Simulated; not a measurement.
Results of a calculation; reference values are marked as such.
Task: Coulomb parameter of the 5d shell of the platinum ion Pt+ in the model configuration [Xe] 4f14 5d8 6p1, as a second difference U = [E(n + 0.25) + E(n - 0.25) - 2 E(n)] / (0.25)^2 with all orbitals relaxed. "Bare": the charge of the atom changes with n. "Screened": the 6p shell takes up the change at fixed total charge, which measures U(5d,5d) + U(6p,6p) - 2 U(5d,6p). Level of theory: scalar-relativistic Kohn-Sham, PBE, spin-unpolarised, spherical densities, finite nucleus; Fermi nuclear charge, rms radius 5.427 fm (a radial shooting solver on a logarithmic mesh with Libxc functionals). Estimate both.

Result: U(bare) = 11.015 eV, U(screened by 6p) = 2.369 eV, against the Slater integral F0(5d,5d) = 15.641 eV with frozen orbitals.

Time and hardware: 5 timed runs behind this needed 0.2 to 0.29 s of wall time each (median 0.21 s), on one thread (processor not recorded).
